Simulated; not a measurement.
Values are calculated unless marked as measured or tabulated.
Ionisation ladder of uranium, from U I to U XXII. Each ion is in the ground configuration listed by NIST, and IE = E(next ion) - E(this ion). Level of theory: non-relativistic Kohn-Sham, LDA (Slater exchange, Perdew-Wang correlation), spin-unpolarised, spherical densities, point nucleus; relativity is left out, which matters for an element this heavy (a radial shooting solver on a logarithmic mesh with Libxc functionals).

species       configuration  E (hartree)  IE, Delta-SCF (eV)  <r> HOMO (bohr)  IE, NIST (eV)       kind  error (eV)
U I        [Rn] 5f3 6d1 7s2  -25658.3803               7.206             4.64          6.194       exp.      +1.012
U II           [Rn] 5f3 7s2  -25658.1155               3.447             4.10           11.6       exp.      -8.153
U III              [Rn] 5f4  -25657.9888              24.929             1.36           19.8       exp.      +5.129
U IV               [Rn] 5f3  -25657.0727              39.359             1.28             37       exp.      +2.659
U V                [Rn] 5f2  -25655.6263              55.073             1.22             46     theory      +9.073
U VI               [Rn] 5f1  -25653.6024              71.894             1.17             62  semi-emp.      +9.894
U VII                  [Rn]  -25650.9603              90.736             1.68             89     theory      +1.736
U VIII             [Hg] 6p5  -25647.6259              104.07             1.65            101     theory        +3.1
U IX               [Hg] 6p4  -25643.8012              117.74             1.62            116     theory        +1.7
U X                [Hg] 6p3  -25639.4743              131.70             1.59            129     theory        +2.8
U XI               [Hg] 6p2  -25634.6343              145.93             1.57            158     theory       -12.1
U XII              [Hg] 6p1  -25629.2716              160.36             1.54            173     theory       -12.6
U XIII                 [Hg]  -25623.3785              194.05             1.43            210     theory       -15.9
U XIV    [Xe] 4f14 5d10 6s1  -25616.2472              209.54             1.41            227     theory       -17.5
U XV         [Xe] 4f14 5d10  -25608.5468              330.51            0.841            323     theory        +7.5
U XVI         [Xe] 4f14 5d9  -25596.4006              356.92            0.831            348     theory        +8.9
U XVII        [Xe] 4f14 5d8  -25583.2841              383.78            0.822            375     theory        +8.8
U XVIII       [Xe] 4f14 5d7  -25569.1805              411.08            0.813            402     theory        +9.1
U XIX         [Xe] 4f14 5d6  -25554.0736              438.80            0.804            431     theory        +7.8
U XX          [Xe] 4f14 5d5  -25537.9479              466.94            0.796            458     theory        +8.9
U XXI         [Xe] 4f14 5d4  -25520.7880              495.49            0.787            497     theory        -1.5
U XXII        [Xe] 4f14 5d3  -25502.5791              524.42            0.779            525     theory        -0.6

Reference values: NIST Atomic Spectra Database (exp. = measured, semi-emp. = semi-empirical, theory = theoretical value adopted there). Errors are taken from the NIST values before rounding. The ionisation energy per charge of the ion left behind rises most, in proportion, at U III ([Rn] 5f4), from 1.723 to 8.310 eV. Against the entries that are not theoretical the mean signed error is -1.0 % and the largest -70.3 %. Relativity is left out here, which matters for elements this heavy. Spin polarisation and multiplet splitting are left out, so open shells lie too high by an amount that depends on their filling. Where the value falls from one ion to the next, the NIST configurations are not the lowest of this model.

Beside tabulated values, note that spin-unpolarised runs miss the spin-polarisation part of the exchange energy of open shells.

Timing: 23 timed runs behind this took 0.13 to 0.17 s of wall time each (median 0.14 s), on one thread (processor not recorded).
